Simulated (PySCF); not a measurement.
## XPS shifts beside NMR shieldings

Species: Cu(NCMe)(vinyl), C4H6CuN (singlet state).
Structure used (PBE0-D3(BJ)/def2-SVP), in Å, numbered top down from 1:
```
atom  x, y, z in Å
Cu1   -0.036   -0.285   -0.900
N2    -0.022   -0.283    0.977
C3    -0.013   -0.276    2.132
C4     0.003   -0.266    3.578
H5    -0.450   -1.190    3.965
H6    -0.565    0.597    3.954
H7     1.039   -0.198    3.942
C8    -0.050   -0.283   -2.794
C9     0.089    0.793   -3.585
H10   -0.182   -1.231   -3.345
H11    0.230    1.807   -3.188
H12    0.073    0.732   -4.685
```

Binding energies: delta-SCF UKS SCAN, pcX-2 on the ionised atom (unc-x2c-TZVPall on a metal), pcseg-1 elsewhere, spin-free X2C (PySCF). Shieldings: GIAO B3LYP/pcSseg-1 (pcSseg-2 on Cu), non-relativistic, same geometry.

| atom | C 1s (eV) |
| --- | --- |
| C4 | 293.23 |
| C8 | 288.20 |
| C9 | 288.59 |

Task: What are the absolute isotropic shieldings of these atoms?

Result: 
```tsv
atom	environment	C 1s (eV)	isotropic shielding (ppm)
C8	carbon bonded to C, Cu and H	288.20	18.1
C9	carbon bonded to C and 2 H	288.59	40.8
C4	carbon bonded to C and 3 H	293.23	178.3
```

Task: Among the listed atoms, is the one with the highest binding energy also the least shielded?

Result: No. The highest binding energy is at C4 (293.23 eV, shielding 178.3 ppm), the lowest shielding at C8 (18.1 ppm, 288.20 eV).

By binding energy: C8 < C9 < C4. By shielding: C8 < C9 < C4.

Spin contamination (⟨S²⟩ against 0.75 for a pure doublet) is marked for C 1s of C8 (0.86), which makes this value less certain. Isolated species at its PBE0-D3(BJ)/def2-SVP geometry, gas phase. Metal 2p energies of this one-determinant scheme are less reliable than its 1s energies.

Of two timed runs behind this (inputs of 12 atoms), the shorter took 20 s of wall time and the longer 63 s, on one thread of Arm Neoverse V1. Of these: B3LYP/pcSseg-1 Cu:pcSseg-2 NMR shielding, 20 s. The hosts were shared with other jobs, which can slow a run.
